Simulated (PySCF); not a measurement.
Substituent chemical shifts

Parent skeleton `[CH2:1]=[C:2]([CH3:3])[CH:4]1[CH2:5][SiH2:6]1`; one hydrogen on atom 4 is replaced by X. Hydrogens on one atom are averaged.

[PySCF 2.14: shieldings: GIAO PBE0/pcSseg-1; coordinates at the GFN2-xTB level; fast rotation and ring inversion assumed for equivalent nuclei; no solvent model; no relativistic terms; one conformer]

δ = σ(ref) − σ, references computed at the same level: TMS for 13C (186.93 ppm), 29Si (349.16 ppm), 1H (31.72 ppm).

Question: Give δ (ppm) for X = CH2F, propynyl, OCHO, CH2OCH3, COCH3, N(SiH3)2, N=CH2, OC2H5, OCHF2.

Answer: 
```
       X                                SMILES     C1     C2    C3    C4    C5     Si6  H(C1)  H(C3)  H(C5)
    CH2F              C=C(C)[C@@]1(CF)C[SiH2]1  111.4  153.3  25.4  31.1   7.5  -131.3   4.81   1.62   0.98
propynyl             C=C(C)[C@]1(C#CC)C[SiH2]1  105.4  157.3  28.9  18.0  16.9  -105.3   4.46   2.31   1.39
    OCHO            C=C(C)[C@@]1(OC=O)C[SiH2]1  126.8  151.8  21.8  73.1   9.4  -129.4   5.48   2.17   0.76
 CH2OCH3              C=C(C)[C@]1(COC)C[SiH2]1  116.6  152.7  28.5  36.5   8.9  -128.5   5.12   2.14   1.00
   COCH3          C=C(C)[C@@]1(C(C)=O)C[SiH2]1  129.9  154.0  24.2  49.1  13.9   -98.2   5.52   2.00   1.61
N(SiH3)2  C=C(C)[C@]1(N([SiH3])[SiH3])C[SiH2]1  114.7  154.6  26.2  50.9   9.2  -121.1   4.99   2.13   1.25
   N=CH2              C=N[C@]1(C(=C)C)C[SiH2]1  129.4  147.8  21.4  62.6  15.6  -118.7   5.54   1.79   1.52
   OC2H5              C=C(C)[C@]1(OCC)C[SiH2]1  114.0  152.1  24.9  76.6  13.4  -135.0   5.39   1.53   1.21
   OCHF2           C=C(C)[C@]1(OC(F)F)C[SiH2]1  108.3  156.7  25.1  71.7  12.0  -113.8   4.62   2.31   1.49
```

Question: Which position responds most, and to which substituents?

Answer: C4: from 18.0 ppm with propynyl to 76.6 ppm with OC2H5.

Cost: 9 timed runs behind this (PBE0/pcSseg-1 NMR shielding; inputs of 19 to 24 atoms) needed 68 s to 2.1 min of wall time each (median 93 s), on one thread of Arm Neoverse N1. The hosts were shared with other jobs.
